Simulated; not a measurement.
Results of a calculation; reference values are marked as such.
Species: Ni4+. Configuration: [Ar] 3d6 (the NIST ground configuration).

Code: a radial shooting solver on a logarithmic mesh with Libxc functionals. Model: scalar-relativistic Kohn-Sham, r2SCAN, spin-polarised, spherical densities, finite nucleus; open shells are filled with parallel spins first; meta-GGA in the generalised Kohn-Sham scheme; Fermi nuclear charge, rms radius 3.7757 fm.

Energy parts (Ry):
total: -3033.06691
kinetic: 3075.64898
electron-nucleus: -7169.10569
Hartree: 1184.17316
exchange-correlation: -123.78337

Orbitals (lengths in bohr, moments of r in powers of bohr; <r^-3> diverges for s and p1/2):
[
 {"orbital": "1s down", "occ.": "1", "eigenvalue (Ry)": "-610.2158", "<r^4>": "0.00003996", "<r^-3>": "-"},
 {"orbital": "1s up", "occ.": "1", "eigenvalue (Ry)": "-610.2142", "<r^4>": "0.00003996", "<r^-3>": "-"},
 {"orbital": "2s up", "occ.": "1", "eigenvalue (Ry)": "-77.76192", "<r^4>": "0.008726", "<r^-3>": "-"},
 {"orbital": "2s down", "occ.": "1", "eigenvalue (Ry)": "-77.50614", "<r^4>": "0.008633", "<r^-3>": "-"},
 {"orbital": "2p up", "occ.": "3", "eigenvalue (Ry)": "-67.42201", "<r^4>": "0.006597", "<r^-3>": "623.2"},
 {"orbital": "2p down", "occ.": "3", "eigenvalue (Ry)": "-67.22877", "<r^4>": "0.006506", "<r^-3>": "626.0"},
 {"orbital": "3s up", "occ.": "1", "eigenvalue (Ry)": "-13.20266", "<r^4>": "0.5837", "<r^-3>": "-"},
 {"orbital": "3s down", "occ.": "1", "eigenvalue (Ry)": "-12.70334", "<r^4>": "0.6017", "<r^-3>": "-"},
 {"orbital": "3p up", "occ.": "3", "eigenvalue (Ry)": "-10.13809", "<r^4>": "0.7489", "<r^-3>": "83.68"},
 {"orbital": "3p down", "occ.": "3", "eigenvalue (Ry)": "-9.64056", "<r^4>": "0.7841", "<r^-3>": "81.48"},
 {"orbital": "3d up", "occ.": "5", "eigenvalue (Ry)": "-5.23728", "<r^4>": "1.513", "<r^-3>": "8.663"},
 {"orbital": "3d down", "occ.": "1", "eigenvalue (Ry)": "-4.73960", "<r^4>": "1.789", "<r^-3>": "8.321"}
]

The highest occupied level is 3d down at -64.486 eV. Spin moment in Bohr magnetons: 4. Summed over all electrons, <r^2> = 10.89 bohr^2, which gives a Langevin (diamagnetic) susceptibility term of -8.63 x 10^-6 cm^3/mol. For comparison, the ionisation energy in NIST's Atomic Spectra Database is 76.1 eV (semi-empirical). In exact Kohn-Sham theory the highest level is minus the ionisation energy, but local and semilocal functionals leave it too shallow, through self-interaction and a potential that decays too fast; potentials with the right tail come closer.

The calculation behind this took 0.17 s of wall time on one thread (processor not recorded).
